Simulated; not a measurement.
Calculated with an electronic-structure code (gas phase, PBE0-D4/def2-TZVP geometries, no zero-point term in ΔE). CBS: MP2 limit from def2 TZ/QZ plus the TZ coupled-cluster correction, frozen cores. This one scheme is used for every species. Functionals use def2-TZVPP. B3LYP here is the variant with VWN-RPA as its local correlation; programs differ in this. def2 core potentials past Kr. For Hf outer-core shells are correlated without core-valence functions, which leaves a few kJ/mol of doubt a bond. Each species was taken in one conformer, which may not be the lowest.

Reaction (ligand exchange at the Hf–O bond): `C[N](C)[Hf]([OH])([Cl])[N](C)C` + dimethylamine → `C[N](C)[Hf]([Cl])([N](C)C)[N](C)C` + H₂O

```csv
level,ΔE (kJ/mol),difference from CCSD(T)/CBS
LDA (SPW92),58.2,5.4
PBE-D4,55.7,2.9
r2SCAN-D4,61.0,8.2
B97M-V,62.9,10.1
PBE0-D4,58.8,6.0
B3LYP-D4,61.6,8.8
r2SCAN0-D4,62.7,9.9
revPBE,69.3,16.5
BHLYP,79.6,26.8
CAM-B3LYP,79.0,26.2
MP2/def2-SVP,54.2,1.4
CCSD(T)/def2-SVP,55.1,2.3
CCSD/def2-TZVPP,56.5,3.7
CCSD(T)/def2-TZVPP,49.9,-2.9
HF/def2-QZVPP,87.6,34.8
HF/CBS(def2),87.6,34.8
CCSD(T)/CBS,52.8,0
```

Largest T1 diagnostic among the species: 0.014.

Leaving LDA and LC-ωPBE aside and taking each functional with its dispersion term where it has one, the values, not all of them listed here, spread over 15.2 kJ/mol, from revPBE-D4 to CAM-B3LYP-D4. LDA lies −7.5 kJ/mol from PBE without D4. The D4 term adds −14.5 kJ/mol with B3LYP and −9.5 kJ/mol with PBE0; it sums over pairs of atoms, weighted by their polarisabilities, and B3LYP, whose exchange is more repulsive, gets the larger term.

CCSD(T)/CBS has its own doubt, a few kJ/mol and more with outer-core shells, so smaller differences from it don't rank the levels.

Wall times of runs on species here (3 to 29 atoms): CCSD(T)/def2-QZVPP single point, 1.4 s on 2 threads; CCSD(T)/def2-TZVPP single point (4 runs), 0.3 s to 2.1 min each on 2 to 11 threads, plus one NVIDIA H100 GPU for 2 of the runs. The processor was AMD EPYC 7R13 (where recorded). Some hosts and some GPUs were shared with other jobs. The program was a development build.
